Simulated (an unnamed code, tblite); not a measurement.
Species of one formula, AlSi₁₃PH₂₄ (singlet), each relaxed with PBE-D4/def2-SVP in the unnamed code.

The xTB rows come from tblite. Correlated methods freeze 75 core orbitals. Single mean-field runs in def2-TZVP are fitted with def2-universal-jkfit.

Other spin states weren't relaxed.

A: AlSi13PH24, a doped nanocrystal cut from the lattice of silicon (Al and P 4.5 A apart)

```tsv
atom	x (Å)	y (Å)	z (Å)
Al1	0.5576	-1.1603	-0.2163
P2	0.8151	3.2709	-1.0811
Si3	-0.6193	0.5859	1.0990
Si4	-2.5368	1.8893	-1.9588
Si5	0.9610	-3.9076	3.1544
Si6	-0.9657	-3.0791	-0.0552
Si7	0.6487	-0.2045	-2.4909
Si8	2.7417	-1.3690	0.8847
Si9	0.5906	2.5957	1.1164
Si10	2.2836	-1.9539	3.1212
Si11	-1.2306	3.8439	-1.9556
Si12	-2.7425	1.1982	0.2863
Si13	-1.4471	0.3730	-3.3985
Si14	-1.1831	-3.5246	2.2478
Si15	1.8848	1.7906	-2.4920
H16	-0.7931	0.3592	2.5860
H17	-3.8579	2.3449	-2.5347
H18	0.8534	-4.4419	4.5633
H19	1.6501	-4.9663	2.3263
H20	-2.3409	-2.7941	-0.6245
H21	-0.4742	-4.3460	-0.7188
H22	1.5804	4.4794	-1.0842
H23	1.3761	-0.9821	-3.5691
H24	3.5398	-0.0788	0.8850
H25	3.6537	-2.4322	0.3146
H26	-0.0039	3.8467	1.7182
H27	2.0282	2.5002	1.5530
H28	1.4965	-0.8426	3.7765
H29	3.5250	-2.1682	3.9560
H30	-1.7042	4.9540	-1.0554
H31	-0.8920	4.4090	-3.3097
H32	-3.4130	2.3257	1.0354
H33	-3.6650	0.0059	0.3023
H34	-2.3114	-0.8593	-3.4962
H35	-1.3845	1.0175	-4.7636
H36	-1.7742	-2.3167	2.9369
H37	-2.0808	-4.6994	2.5594
H38	3.2552	1.7093	-1.8729
H39	1.9789	2.6276	-3.7453
```

B: AlSi13PH24, a doped nanocrystal cut from the lattice of silicon (Al and P 2.4 A apart)

```xyz
39

Al   -0.033   -0.436   -1.373
P     1.327    1.156   -0.079
Si   -2.476    2.611   -1.909
Si   -3.036    0.268    1.202
Si    0.351    3.023    0.830
Si    2.680    0.397    1.611
Si   -0.567   -2.515    2.025
Si    2.614   -3.117   -0.210
Si   -1.092    4.082   -0.700
Si   -4.039    1.569   -0.486
Si   -1.068    1.077   -3.012
Si   -1.615   -1.357    0.266
Si    1.697   -2.030   -2.090
Si    3.884   -1.521    0.965
Si    0.979   -4.082    1.185
H    -3.233    3.506   -2.865
H    -4.120   -0.344    2.059
H    -2.234    1.187    2.095
H    -0.346    2.499    2.053
H     1.498    3.900    1.262
H     1.729    0.159    2.748
H     3.572    1.561    1.959
H    -1.559   -3.231    2.911
H     0.180   -1.536    2.901
H     3.611   -4.193   -0.582
H    -1.857    5.100    0.110
H    -0.183    4.831   -1.644
H    -4.936    2.627    0.112
H    -4.898    0.665   -1.335
H    -1.927    0.340   -4.015
H    -0.078    1.903   -3.808
H    -2.518   -2.361   -0.421
H     2.291    1.749   -0.959
H     2.860   -1.397   -2.825
H     1.147   -3.112   -2.992
H     5.004   -1.007    0.095
H     4.496   -2.057    2.237
H     0.225   -5.103    0.368
H     1.669   -4.814    2.312
```

Q: Estimate which lies lowest at each level, and how far above it the others are (eV).

A: 
```tsv
level	A	B
GFN1-xTB	0.72	0.00
GFN2-xTB	0.38	0.00
HF/STO-3G	1.18	0.00
HF/def2-SVP	0.74	0.00
PBE-D4/def2-SVP	0.58	0.00
PBE-D4/def2-TZVP	0.57	0.00
r2SCAN-D4/def2-TZVP	0.61	0.00
PBE0-D4/def2-SVP	0.60	0.00
PBE0-D4/def2-TZVP	0.59	0.00
r2SCAN0-D4/def2-TZVP	0.62	0.00
RPA@PBE/def2-SVP	0.61	0.00
MP2/def2-SVP	0.61	0.00
```
Point groups (tolerance 0.1 Å): A not assigned, B Cs.

Timing (inputs of 39 atoms), wall time on 2 threads of AMD EPYC 7R13, plus one NVIDIA H100 GPU: MP2/def2-SVP single point in the unnamed code (2 runs), 3 to 3.2 s each on one NVIDIA H100 GPU, with 2 threads; PBE0-D4/def2-SVP single point in the unnamed code (2 runs), 3.8 to 3.9 s each on one NVIDIA H100 GPU, with 2 threads; PBE0-D4/def2-TZVP single point in the unnamed code (2 runs), 4.5 to 5.5 s each on one NVIDIA H100 GPU, with 2 threads; r2SCAN-D4/def2-TZVP single point in the unnamed code (2 runs), 5.5 s each on one NVIDIA H100 GPU, with 2 threads; PBE-D4/def2-TZVP single point in the unnamed code (2 runs), 5.5 to 6.5 s each on one NVIDIA H100 GPU, with 2 threads. Each time covers all that its run computed. The hosts and some GPUs were shared with other jobs. The unnamed code was a development build.
